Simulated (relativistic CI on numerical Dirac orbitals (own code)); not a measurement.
## Mc CVI: sensitivity of the levels to the model

Base calculation: Dirac-Coulomb-Breit CI, separate exchange-only KLI orbitals for each configuration, QED by a radiative potential, unscaled Slater integrals.

CI space (outside the closed core 1s2): 2s2 2p6, 2s2 2p5 3s, 2s2 2p5 3p, 2s2 2p5 3d, 2s 2p6 3s, 2s2 2p5 4s, 2s2 2p5 4p, 2s2 2p4 3s2, 2s 2p6 3p, 2s2 2p5 4d, 2s2 2p5 4f, 2s2 2p4 3s 3p, 2s 2p6 3d, 2s2 2p5 5s, 2s2 2p4 3s 3d, 2s2 2p5 5p, 2s2 2p4 3p2, 2s2 2p5 5d, 2s2 2p5 5f, 2s2 2p5 5g, 2s2 2p4 3p 3d, 2s2 2p4 3d2, 2s 2p5 3s2, 2s 2p6 4s, 2s 2p5 3s 3p, 2s 2p6 4p, 2s 2p6 4d, 2s 2p6 4f, 2s 2p5 3s 3d, 2s 2p5 3p2, 2s 2p5 3p 3d, 2s 2p6 5s, 2s 2p6 5p, 2s 2p6 5d, 2s 2p6 5f, 2s 2p6 5g. Levels of other configurations are missing.

The lowest level and the first level of each name with at least 55 % of one term (blank where a level has no safe partner in the second run):

```tsv
Level	Base (eV)	Shift (eV)
2s2 2p6 1S_0	0.0	0.0
2s2 2p5 3s 3P°_2	18974.9	-1.1
2s2 2p5 3s 1P°_1	18993.2	-1.1
2s2 2p5 3p 3D_3	22892.4	-1.8
2s2 2p5 3p 1P_1	22895.3	-1.6
2s2 2p5 3p 3P_2	22919.8	-1.8
2s2 2p5 3p 1S_0	23031.8	+0.2
2s2 2p5 3d 3P°_0	23175.7	-1.3
2s2 2p5 3d 3P°_1	23188.3	-1.3
2s2 2p5 3d 3F°_4	23823.5	-1.9
2s2 2p5 3d 3D°_3	23856.6	-1.9
2s2 2p5 3d 1P°_1	23899.8	-1.6
2s2 2p5 4s 3P°_2	29429.6	-5.3
2s2 2p5 4s 1P°_1	29435.4	-5.3
```

At this charge energies of transitions that change n are usually good to better than 1 %, and those within a shell (Δn = 0) to a few per cent.

**Question.** One thing was changed in a second run, which moved the levels as shown. Which?
A. configuration mixing switched off
B. QED terms removed
C. Breit term removed
D. valence Slater integrals scaled by 0.9

**Answer.** A. Configuration mixing switched off. Without mixing, levels that were pushed by configurations of the same parity and J return to their single-configuration places.

LS names give the leading component of a level, which can be under half, so a name can repeat, a term be missing and a line seem to break the LS rules.

Of two timed runs behind this, the shorter took 2.9 s of wall time and the longer 3 s, on one thread (processor not recorded).
